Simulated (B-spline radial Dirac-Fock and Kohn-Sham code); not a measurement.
Compton profile of Cm⁸²⁺

System: Cm⁸²⁺, configuration 1s2 2s2 2p6 3s2 3p2.

Level of theory: the impulse approximation on configuration-average Dirac-Fock orbitals; a radial atomic solver. pz is in atomic units of momentum; subshell profiles are per electron, for a selection of subshells; open shells are spread over both j values by their weights.

| pz | J total | J 2p1/2 | J 2p3/2 | J 3p1/2 | J 3p3/2 |
| --- | --- | --- | --- | --- | --- |
| 0 | 0.3042 | 0.0118 | 0.0142 | 0.0290 | 0.0320 |
| 0.8 | 0.3033 | 0.0118 | 0.0142 | 0.0290 | 0.0320 |
| 1 | 0.3029 | 0.0118 | 0.0142 | 0.0290 | 0.0320 |
| 1.2 | 0.3023 | 0.0118 | 0.0142 | 0.0290 | 0.0320 |
| 1.4 | 0.3016 | 0.0118 | 0.0142 | 0.0290 | 0.0320 |
| 1.6 | 0.3008 | 0.0118 | 0.0142 | 0.0290 | 0.0320 |
| 1.8 | 0.2999 | 0.0118 | 0.0142 | 0.0290 | 0.0320 |
| 2 | 0.2989 | 0.0118 | 0.0142 | 0.0290 | 0.0319 |
| 2.5 | 0.2960 | 0.0118 | 0.0142 | 0.0289 | 0.0319 |
| 3 | 0.2925 | 0.0118 | 0.0142 | 0.0289 | 0.0318 |
| 4 | 0.2839 | 0.0118 | 0.0142 | 0.0288 | 0.0316 |
| 5 | 0.2735 | 0.0118 | 0.0142 | 0.0285 | 0.0311 |
| 7 | 0.2489 | 0.0117 | 0.0142 | 0.0272 | 0.0293 |
| 10 | 0.2090 | 0.0116 | 0.0140 | 0.0235 | 0.0239 |
| 15 | 0.1538 | 0.0112 | 0.0132 | 0.0142 | 0.0123 |
| 20 | 0.1186 | 0.0105 | 0.0118 | 0.00633 | 0.00463 |
| 30 | 0.07460 | 0.00796 | 0.00785 | 0.00142 | 0.00177 |
| 40 | 0.04518 | 0.00530 | 0.00444 | 0.00126 | 0.00156 |
| 60 | 0.01808 | 0.00198 | 0.00118 | 0.000690 | 0.000522 |
| 100 | 0.004961 | 0.000304 | 0.000100 | 0.000109 | 4.24e-05 |

J(0) = 0.3042. The 3s1/2 subshell gives the largest part, 32 %.

Mean momentum ⟨p⟩ by subshell (a.u.): 1s1/2 121, 2s1/2 43.6, 2p1/2 56.1, 2p3/2 44.1, 3s1/2 23.4, 3p1/2 27.6, 3p3/2 24.1.

Values without a named source are computed, but for edge energies of neutral atoms, which are taken from tables.
